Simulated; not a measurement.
Two isomers of CH7NOSi2: A = `N[Si]1(O)C[SiH2]1`, B = `N=C([SiH3])O[SiH3]`.

Program: an electronic-structure code. Geometries: PBE0-D4/def2-TZVP. ΔE: electronic, gas phase. CBS: MP2 limit from def2 TZ/QZ plus the TZ coupled-cluster correction, frozen cores. Functionals use def2-TZVPP. B3LYP here is the variant with VWN-RPA as its local correlation; programs differ in this. Each species was taken in one conformer, which may not be the lowest.

Problem. Which is lower in electronic energy at CCSD(T)/CBS, and by how much? (Best estimate.)

Solution. The program gave: A, by 106.2 kJ/mol.

Problem. Give E(B) − E(A) in kJ/mol with CCSD(T)/def2-TZVPP, r2SCAN-D4, CCSD/def2-TZVPP, ωB97M-V, B2PLYP, B3LYP-D4, PBE-D4. (Best estimate.)

Solution. Computed: CCSD(T)/def2-TZVPP 94.5, r2SCAN-D4 112.5, CCSD/def2-TZVPP 94.3, ωB97M-V 101.9, B2PLYP 90.1, B3LYP-D4 85.9, PBE-D4 110.7. None reverses the order clearly.

Largest T1 diagnostic: 0.014.

In def2-TZVPP, CCSD(T) changes the Hartree–Fock value by +38.8 kJ/mol (the triples alone add +0.2 kJ/mol) and MP2 changes it by +52.6 kJ/mol. From PBE to PBE0 (25 % exact exchange), in def2-TZVPP and without D4, E(B) − E(A) moves by +8.5 kJ/mol.

Wall times of runs on species here (12 atoms): PBE-D4/def2-TZVPP single point (2 runs), 2.9 s each; CCSD(T)/def2-TZVPP single point (2 runs), 2 to 3.4 min each. They ran on 4 threads of Arm Neoverse V1 or Intel Xeon Platinum 8259CL. The hosts were shared, and the program was a development build.
